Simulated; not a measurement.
Q: Coulomb parameter of the 6d shell of the seaborgium ion Sg3+ in the model configuration [Rn] 5f14 6d1 7p2, as a second difference U = [E(n + 1) + E(n - 1) - 2 E(n)] / (1)^2 with all orbitals relaxed. "Bare": the charge of the atom changes with n. "Screened": the 7p shell takes up the change at fixed total charge, which measures U(6d,6d) + U(7p,7p) - 2 U(6d,7p). Calculated with a radial shooting solver on a logarithmic mesh with Libxc functionals: Dirac Kohn-Sham, BLYP, spin-unpolarised, spherical densities, point nucleus; open shells are shared between the two j in proportion to 2j + 1. Estimate both.

A: U(bare) = 10.885 eV, U(screened by 7p) = 1.360 eV.

Cost: 5 timed runs behind this took 0.23 to 0.24 s of wall time each (median 0.24 s), on one thread (processor not recorded).
